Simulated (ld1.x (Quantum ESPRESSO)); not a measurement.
# Scattering properties, TM potential for Cr (Z = 24)

| Item | Value |
| --- | --- |
| Element | Cr (Z = 24) |
| Generator | ld1.x (Quantum ESPRESSO) 7.5 |
| Type | norm-conserving Troullier–Martins (Kleinman–Bylander form) |
| Functional | LDA (PZ) |
| Relativity | scalar-relativistic |
| Frozen core | [Ne] |
| Valence charge | 14 |
| Reference configuration | 3s2 3p6 3d5 4s1 4p0 |
| Partial waves | 3s (bound): rc 1.00 bohr; 3d (bound): rc 1.45 bohr; 3p (bound): rc 1.20 bohr |
| Local potential | the p channel |
| Core correction | a·sin(br)/r model core, default radius (core density twice the valence density) |

Occupied shells without a wave of their own: 4s. They enter only through the test configuration that unscreens the potential, and ld1.x also counts them in the model core charge.

The phase is arctan(r·u′/u) with u = r·R(r), unwrapped; energies in Ry, scanned from -7 to 5 Ry. A pole is an energy at which the radial function vanishes at the test radius. The pseudo phase is shifted by a multiple of π to meet the all-electron one at the reference energy, and phase errors are pseudo minus all-electron; the curves can meet again beyond the range given. Levels narrower than the energy grid can be missing from the lists of poles.

```tsv
channel	radius (bohr)	reference energy (Ry)	poles, all-electron	poles, pseudo	unbroken range about the reference energy with phases within 0.05 rad	phase error 1 Ry above the reference energy (rad)
s	1.59	-5.41	-4.67	-4.67	below 1.8	-0.001
p	1.59	-3.33	-2.37	-2.37	below 3.7	-0.001
d	1.59	-0.23	1.23	1.25	below 4.7	+0.003
```

ld1.x takes every shell without a wave as core, so the model core holds the 4s electrons as well and exchange and correlation see them twice. This cancels in the reference configuration, but the file is broken for other ones, and its errors say nothing about a proper core correction.

Phases in the p channel:

| E (Ry) | all-electron | pseudo |
| --- | --- | --- |
| -7.00 | 1.261 | 1.261 |
| -6.74 | 1.248 | 1.248 |
| -6.48 | 1.232 | 1.232 |
| -6.22 | 1.214 | 1.213 |
| -5.96 | 1.192 | 1.191 |
| -5.70 | 1.164 | 1.163 |
| -5.44 | 1.128 | 1.127 |
| -5.18 | 1.080 | 1.079 |
| -4.92 | 1.013 | 1.012 |
| -4.66 | 0.910 | 0.908 |
| -4.40 | 0.737 | 0.735 |
| -4.14 | 0.414 | 0.412 |
| -3.88 | -0.161 | -0.163 |
| -3.62 | -0.776 | -0.777 |
| -3.36 | -1.142 | -1.142 |
| -3.10 | -1.337 | -1.337 |
| -2.84 | -1.451 | -1.451 |
| -2.58 | -1.526 | -1.526 |
| -2.32 | -1.579 | -1.579 |
| -2.06 | -1.620 | -1.620 |
| -1.80 | -1.652 | -1.653 |
| -1.54 | -1.680 | -1.681 |
| -1.28 | -1.704 | -1.705 |
| -1.02 | -1.725 | -1.726 |
| -0.76 | -1.745 | -1.747 |
| -0.50 | -1.764 | -1.766 |
| -0.24 | -1.782 | -1.784 |
| 0.02 | -1.800 | -1.803 |
| 0.28 | -1.819 | -1.822 |
| 0.54 | -1.838 | -1.842 |
| 0.80 | -1.857 | -1.862 |
| 1.06 | -1.878 | -1.884 |
| 1.32 | -1.901 | -1.907 |
| 1.58 | -1.925 | -1.933 |
| 1.84 | -1.952 | -1.962 |
| 2.10 | -1.982 | -1.994 |
| 2.36 | -2.017 | -2.031 |
| 2.62 | -2.056 | -2.073 |
| 2.88 | -2.101 | -2.123 |
| 3.14 | -2.155 | -2.183 |
| 3.40 | -2.219 | -2.255 |
| 3.66 | -2.296 | -2.343 |
| 3.92 | -2.391 | -2.453 |
| 4.18 | -2.508 | -2.589 |
| 4.44 | -2.652 | -2.756 |
| 4.70 | -2.826 | -2.954 |
| 4.96 | -3.026 | -3.175 |

The run behind this took 1.8 s on one thread (processor not recorded).
